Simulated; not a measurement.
Constitutional and geometric isomers with formula H4OSi2. All species are isolated molecules in the gas phase. Strings in code marks are SMILES. The geometry used for `O1[SiH2][SiH2]1` is a stretched form, with the Si–Si distance well beyond a normal single bond and a wide Si–O–Si angle; its energies refer to that form, not to the compact three-membered ring.

Quantity: electronic energy of isomers of H4OSi2 relative to `O=[SiH][SiH3]`, in kcal/mol. Some species have an unstable restricted or a spin-contaminated DFT solution; their geometries come from it and their DFT energies are left out.

Level 1: B3LYP/cc-pVTZ // B3LYP-D3(BJ)/def2-TZVP
Level 2: CAM-B3LYP/cc-pVTZ // B3LYP-D3(BJ)/def2-TZVP
Level 3: PBE/cc-pVTZ // B3LYP-D3(BJ)/def2-TZVP
Level 4: r2SCAN/cc-pVTZ // B3LYP-D3(BJ)/def2-TZVP

| species | level 1 | level 2 | level 3 | level 4 |
|---|---|---|---|---|
| `O1[SiH2][SiH2]1` | 19.8 | 26.6 | 14.7 | 16.5 |
| `O[SiH]=[SiH2]` | 5.76 | 7.47 | 3.39 | 4.35 |
